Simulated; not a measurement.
Start from `CCO[SiH3]` and change one atom or group to get `CC[O][SnH2][CH3]`.

PBE0-D4/def2-TZVP geometries, multiplicity 1. Each molecule was computed in one conformer, which needn't be the lowest.

Elements past krypton have def2 core potentials.

```
                             property  `CCO[SiH3]`
  LUMO energy (B3LYP/def2-TZVPP) / eV         0.13
HOMO energy (ωB97M-V/def2-TZVPP) / eV       -10.47
    LUMO energy (PBE/def2-TZVPP) / eV        -0.51
  HOMO energy (B3LYP/def2-TZVPP) / eV        -7.88
LUMO energy (ωB97M-V/def2-TZVPP) / eV         2.00
  HOMO–LUMO gap (PBE/def2-TZVPP) / eV         6.08
```

Question: Give the same properties after the change, and the shifts. (An estimate is asked.)

Answer: the program gave:
| property | `CC[O][SnH2][CH3]` | shift |
| --- | --- | --- |
| LUMO energy (B3LYP/def2-TZVPP) / eV | -0.25 | -0.38 |
| HOMO energy (ωB97M-V/def2-TZVPP) / eV | -9.67 | 0.80 |
| LUMO energy (PBE/def2-TZVPP) / eV | -0.76 | -0.25 |
| HOMO energy (B3LYP/def2-TZVPP) / eV | -7.05 | 0.83 |
| LUMO energy (ωB97M-V/def2-TZVPP) / eV | 1.38 | -0.62 |
| HOMO–LUMO gap (PBE/def2-TZVPP) / eV | 4.97 | -1.11 |

With PBE0 the HOMO rises by 0.83 eV and the LUMO falls by 0.37 eV, so the gap narrows by about 1.20 eV. PBE moves the HOMO by 0.85 eV and ωB97M-V by 0.80 eV.

B3LYP here is the variant with VWN-RPA as its local correlation; programs differ in this.

Positive LUMOs are unbound, so they and the gaps depend on the basis.

Wall-clock times of runs on species here (12 atoms): B97M-V/def2-TZVPP single point, 8.5 s; PBE0-D4/def2-TZVP vibrational analysis, 2 min. They ran on 4 threads of Arm Neoverse V1. The hosts were shared, so the times are rough. The program was a development build.
